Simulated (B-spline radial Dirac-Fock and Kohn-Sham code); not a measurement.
**Scattering functions of Sg³²⁺**

System: seaborgium as Sg³²⁺, [Xe] 4f14 5d6 (predicted ground configuration).

Input file task.json (cfg lists n, l and occupation; rrms is the nuclear radius in fm):

```json
{"items": [{
  "Z": 106,
  "q": 32,
  "cfg": [[1, 0, 2], [2, 0, 2], [2, 1, 6], [3, 0, 2], [3, 1, 6], [3, 2, 10], [4, 0, 2], [4, 1, 6], [4, 2, 10], [4, 3, 14], [5, 0, 2], [5, 1, 6], [5, 2, 6]],
  "A": 269,
  "rrms": 5.9666,
  "do": ["scatter"],
  "s": [0.0, 0.05, 0.1, 0.15, 0.2, 0.25, 0.3, 0.35, 0.4, 0.45, 0.5, 0.6, 0.7, 0.8, 0.9, 1.0, 1.1, 1.2, 1.4, 1.6, 1.8, 2.0, 2.5, 3.0, 3.5, 4.0, 5.0, 6.0],
  "pz": [0, 0.1, 0.2, 0.3, 0.4, 0.5, 0.6, 0.8, 1.0, 1.2, 1.4, 1.6, 1.8, 2.0, 2.5, 3.0, 4.0, 5.0, 7.0, 10.0, 15.0, 20.0, 30.0, 40.0, 60.0, 100.0],
  "hv_scatter": [5000, 20000, 30000, 50000, 100000, 200000, 500000, 1000000]
}]}
```

Launch: `python xray_run.py task.json out`

The computed values come from a B-spline atomic structure program: Dirac-Fock densities. f₀ is the Fourier transform of the spherical electron density, S the Waller-Hartree incoherent function, and s = sin θ/λ. The electron scattering factor follows from the Mott-Bethe formula f_e = 0.023934 Å⁻¹·(Z − f₀)/s².

```csv
s (Å⁻¹),f₀,S,f_e (Å)
0,74.000,0.000,–
0.05,73.855,0.119,307.744
0.1,73.423,0.470,77.970
0.15,72.714,1.038,35.408
0.2,71.743,1.801,20.498
0.25,70.531,2.729,13.583
0.3,69.104,3.790,9.812
0.35,67.490,4.951,7.524
0.4,65.721,6.181,6.025
0.45,63.829,7.453,4.984
0.5,61.845,8.745,4.227
0.6,57.728,11.325,3.209
0.7,53.592,13.845,2.560
0.8,49.611,16.282,2.109
0.9,45.900,18.634,1.776
1,42.518,20.900,1.519
1.1,39.480,23.066,1.316
1.2,36.767,25.115,1.151
1.4,32.160,28.813,0.902
1.6,28.371,31.992,0.726
1.8,25.159,34.770,0.597
2,22.411,37.282,0.500
2.5,17.367,42.866,0.339
3,14.448,47.713,0.243
3.5,12.653,51.794,0.182
4,11.208,55.042,0.142
5,8.568,59.575,0.093
6,6.608,62.628,0.066
```

f₀ starts at the number of electrons, 74, and has fallen to half at s ≈ 1.19 Å⁻¹. The sum of ⟨r²⟩ over the electrons is 7.890 bohr². For an ion f_e diverges as s goes to zero, because of the net charge.
